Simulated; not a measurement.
# One arrangement of a pair

The pair of C2H3O2⁻ (SMILES CC(=O)[O-], atoms 1–7) and CH6OSi (SMILES CO[SiH3], atoms 8–16), both closed shells, in one local arrangement (a lower one may exist), relaxed at PBE0-D4/def2-TZVPD:

```tsv
atom	x (Å)	y (Å)	z (Å)
C1	-0.6854	0.1305	-1.8019
C2	0.7890	0.0240	-1.4423
O3	1.0819	-0.5383	-0.3203
O4	1.6266	0.4548	-2.2263
H5	-0.8093	0.8218	-2.6349
H6	-1.2863	0.4460	-0.9461
H7	-1.0507	-0.8581	-2.0924
C8	0.1954	1.3992	1.3782
O9	-0.4827	0.1988	1.5829
Si10	-0.0464	-1.3409	1.0208
H11	-0.1502	2.1193	2.1316
H12	0.0018	1.8356	0.3884
H13	1.2823	1.2934	1.4716
H14	-0.7309	-2.0616	-0.1163
H15	-0.9656	-1.9620	2.0989
H16	1.2301	-1.9627	1.5081
```

Basis: def2-TZVPPD, with def2-QZVPPD for the basis limit; cores frozen in the correlated methods. B3LYP uses VWN-RPA correlation. Extrapolation: Hartree–Fock as exp(−7.88 √X), correlation as X^−2.97. Interaction energies count from these two fragments, frozen as in the pair, with the counterpoise correction; negative means bound.

Task: What is the interaction energy by CCSD(T) at an estimated basis limit (MP2 extrapolated from triple and quadruple zeta, plus CCSD(T) − MP2 in triple zeta)? (An estimate is asked for; the value comes from the calculation.)

Result: By the calculation: -186.9 kJ/mol. Hartree–Fock alone gives -159.4 kJ/mol at the basis limit. It counts from the two fragments frozen as in the pair.

The same quantity by other methods in triple zeta, and each one's difference from that estimate:
```csv
method,E_int (kJ/mol),difference
PBE-D4,-171.0,16.0
revPBE-D4,-171.7,15.2
BLYP-D4,-162.3,24.6
r2SCAN-D4,-185.8,1.2
B97M-V,-191.7,-4.8
PBE0-D4,-185.0,1.9
B3LYP-D4,-175.3,11.6
HSE06-D4,-183.8,3.1
wB97X-V,-184.6,2.3
wB97M-V,-188.6,-1.7
B2PLYP,-161.9,25.0
HF,-157.6,29.3
MP2,-178.4,8.5
CCSD,-174.4,12.5
CCSD(T),-176.7,10.2
```
Differences are method less estimate.

Task: Which atoms make the shortest contact between the fragments?

Result: O3 and Si10, 1.93 Å apart.

Energy to bend the free fragments (PBE0-D4 minima) into their shapes in the pair, CCSD(T)/def2-TZVPPD: C2H3O2⁻ 9.7 kJ/mol; CH6OSi 99.5 kJ/mol. This must be added to the interaction energy to get the binding energy from relaxed fragments.

Basis-set superposition shift (counterpoise-corrected less uncorrected): CCSD(T) 10.9; MP2 11.0; HF 1.0; PBE0-D4 1.1; wB97M-V 1.1 kJ/mol.

T1 diagnostic: at most 0.018.

For scale, one of the runs: CCSD(T)/def2-TZVPPD, 432 basis functions, launched by `dft run in.yaml --threads 2 --pin off --events-out ev --progress --plain --max-ram 22528MiB --backend cuda --devices 0, --max-vram 18GiB`. The run took 47 s on 2 CPU threads of an AMD EPYC 7R13 and a share of one NVIDIA H100 (shared host), with 2.2 GiB of host memory at its peak.
